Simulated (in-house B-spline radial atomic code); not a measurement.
Rf⁴⁺. Computed with a B-spline radial atomic code. Model: all-electron spherical atom, spin shells full or empty, radial basis limit, no spin-orbit coupling, Breit or QED, empty-state partial waves extrapolated as (l+1/2)^-4, RPA, G0W0 and static COHSEX of the highest shell as one setting changes (uncorrelated shells keep exact exchange).

Without the two-electron picture change, core correlation of heavy ions comes too large.

Given: element Rf; charge 4; filled core Rn; hamiltonian one-electron scalar X2C; mean-field start Hartree-Fock; highest l of empty states 9; nuclear rms radius 5.9532 fm; highest mean-field shell 5f.

Shell: 5f 7 7 (electrons up and down).

```tsv
lowest nl shells left uncorrelated	RPA correlation energy (hartree)	G0W0 level (eV)	G0W0 minus most complete (meV)	COHSEX level (eV)	linearised minus solved G0W0 (meV)
0	-9.2972	-65.415	0	-69.631	-0.1
1	?	?	?	?	?
2	-8.6927	-65.415	0.1	-69.63	-0.1
3	-8.0159	-65.414	0.6	-69.63	-0.1
4	-7.8097	-65.413	2	-69.628	-0.1
5	-7.1642	-65.407	7.6	-69.624	-0.1
6	-6.0718	-65.407	8	-69.666	-0.1
7	-5.8856	-65.403	12.2	-69.655	-0.1
8	-5.32	-65.388	27.1	-69.618	-0.1
9	-4.3253	-65.359	56.1	-69.553	-0.1
10	-2.9071	-65.32	95.3	-69.39	-0.1
11	?	?	?	?	?
12	-2.3031	-65.291	123.6	-69.297	-0.2
13	-1.4773	-65.774	-359.1	-69.908	0
14	-1.3156	-65.827	-412	-69.825	0
15	-0.77371	-66.149	-733.6	-69.461	0
```

Task: What follows for lowest nl shells left uncorrelated = 1?

Result: RPA correlation energy -8.9328 hartree; G0W0 level -65.415 eV; G0W0 minus most complete 0 meV; COHSEX level -69.631 eV; linearised minus solved G0W0 -0.1 meV.

Task: What follows for lowest nl shells left uncorrelated = 11?

Result: RPA correlation energy -2.7635 hartree; G0W0 level -65.306 eV; G0W0 minus most complete 109.4 meV; COHSEX level -69.363 eV; linearised minus solved G0W0 -0.1 meV.

Run times: 16 timed runs behind this needed 2.1 to 11 s of wall time each (median 6.4 s), on one thread of Arm Neoverse N1. The hosts were shared with other jobs.
